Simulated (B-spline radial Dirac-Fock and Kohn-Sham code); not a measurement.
# X-ray form factors of polonium in several charge states

The computed values come from an atomic code on a B-spline grid: Dirac-Fock orbitals of the configuration average with a finite nucleus.

Configurations: Po⁴⁸⁺ [Ar] 3d10 4s2 4p6; Po⁴⁹⁺ [Ar] 3d10 4s2 4p5; Po⁵⁰⁺ [Ar] 3d10 4s2 4p4; Po⁵⁴⁺ [Ar] 3d10 4s2; Po⁵⁶⁺ [Ar] 3d10; Po⁵⁷⁺ [Ar] 3d9. The first column is f₀ of Po⁴⁸⁺, the others are differences from it.

| s (Å⁻¹) | Po⁴⁸⁺ | Δ Po⁴⁹⁺ | Δ Po⁵⁰⁺ | Δ Po⁵⁴⁺ | Δ Po⁵⁶⁺ | Δ Po⁵⁷⁺ |
| --- | --- | --- | --- | --- | --- | --- |
| 0 | 36.000 | -1.000 | -2.000 | -6.000 | -8.000 | -9.000 |
| 0.05 | 35.970 | -0.997 | -1.995 | -5.985 | -7.980 | -8.980 |
| 0.1 | 35.881 | -0.989 | -1.979 | -5.939 | -7.921 | -8.919 |
| 0.15 | 35.733 | -0.976 | -1.953 | -5.864 | -7.824 | -8.818 |
| 0.2 | 35.527 | -0.958 | -1.917 | -5.759 | -7.689 | -8.679 |
| 0.25 | 35.266 | -0.935 | -1.871 | -5.627 | -7.518 | -8.503 |
| 0.3 | 34.952 | -0.908 | -1.817 | -5.470 | -7.313 | -8.292 |
| 0.35 | 34.587 | -0.876 | -1.755 | -5.288 | -7.078 | -8.049 |
| 0.4 | 34.175 | -0.841 | -1.685 | -5.084 | -6.813 | -7.777 |
| 0.45 | 33.720 | -0.802 | -1.608 | -4.862 | -6.524 | -7.477 |
| 0.5 | 33.224 | -0.761 | -1.526 | -4.622 | -6.212 | -7.155 |
| 0.6 | 32.128 | -0.672 | -1.349 | -4.104 | -5.536 | -6.455 |
| 0.7 | 30.921 | -0.577 | -1.161 | -3.552 | -4.814 | -5.706 |
| 0.8 | 29.637 | -0.482 | -0.970 | -2.990 | -4.076 | -4.936 |
| 0.9 | 28.310 | -0.388 | -0.784 | -2.438 | -3.347 | -4.174 |
| 1 | 26.970 | -0.301 | -0.609 | -1.915 | -2.653 | -3.444 |
| 1.1 | 25.643 | -0.221 | -0.450 | -1.437 | -2.014 | -2.767 |
| 1.2 | 24.351 | -0.152 | -0.311 | -1.014 | -1.445 | -2.158 |
| 1.4 | 21.935 | -0.047 | -0.099 | -0.361 | -0.551 | -1.183 |
| 1.6 | 19.799 | +0.013 | +0.023 | +0.031 | +0.003 | -0.545 |
